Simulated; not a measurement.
Compare A (`C[SiH](F)CN`) with its isomer B (`C[Si](C)(N)F`).

Computed with an electronic-structure code on PBE0-D4/def2-TZVP structures; ΔE is electronic, products minus reactants. CCSD(T)/CBS adds triple-zeta CCSD(T) − MP2 to the extrapolated MP2 energy (def2 sets, frozen cores). Functionals use def2-TZVPP. B3LYP here is the variant with VWN-RPA as its local correlation; programs differ in this. One conformer a species, not always the lowest.

A:

```xyz
13

C    -1.454   -0.983   -0.701
Si   -0.652   -0.092    0.712
F    -0.851   -0.951    2.059
C     1.182    0.170    0.433
N     1.319    1.152   -0.643
H    -1.250   -0.442   -1.628
H    -2.536   -1.052   -0.570
H    -1.054   -1.995   -0.801
H    -1.296    1.232    0.943
H     1.699    0.426    1.370
H     1.605   -0.782    0.095
H     2.284    1.253   -0.932
H     1.005    2.064   -0.337
```

B:

```xyz
13

C    -1.6083   -0.5058    0.3281
Si    0.1734   -0.3397   -0.1637
C     1.2280    0.6011    1.0392
N     0.2587    0.4225   -1.6885
F     0.7672   -1.8410   -0.1958
H    -2.0734    0.4740    0.4559
H    -1.7008   -1.0563    1.2672
H    -2.1740   -1.0532   -0.4310
H     0.8458    1.6132    1.1888
H     2.2579    0.6773    0.6799
H     1.2545    0.0963    2.0077
H    -0.3669    0.1618   -2.4333
H     1.1378    0.7499   -2.0545
```

Task: Which isomer does CCSD(T)/CBS put lower? Give the gap. (An estimate is asked.)

Result: the program gave: B, by 40.7 kcal/mol.

Task: Give E(B) − E(A) in kcal/mol with B2PLYP, PBE-D4, B3LYP, ωB97M-V, MP2/def2-TZVPP, r2SCAN-D4, CCSD(T)/def2-TZVPP. (An estimate is asked.)

Result: The calculation gave: B2PLYP -40.4, PBE-D4 -38.5, B3LYP -39.5, ωB97M-V -40.6, MP2/def2-TZVPP -41.4, r2SCAN-D4 -41.3, CCSD(T)/def2-TZVPP -40.1. None reverses the order clearly.

Largest T1 diagnostic: 0.010.

From PBE to PBE0 (25 % exact exchange), in def2-TZVPP and without D4, E(B) − E(A) moves by −1.0 kcal/mol.

Wall-clock times of runs on species here (13 atoms): PBE-D4/def2-TZVPP single point (2 runs), 2.4 to 3.3 s each; PBE0-D4/def2-TZVPP single point (2 runs), 2.6 to 3.9 s each; B97M-V/def2-TZVPP single point, 6.5 s; wB97M-V/def2-TZVPP single point (2 runs), 9.5 to 15 s each; PBE0-D4/def2-TZVP vibrational analysis, 2.5 min; CCSD(T)/def2-TZVPP single point (2 runs), 2.1 to 5.3 min each. They ran on 4 threads of Arm Neoverse V1 or Intel Xeon at 2.8 GHz. The hosts were shared, and the program was a development build.
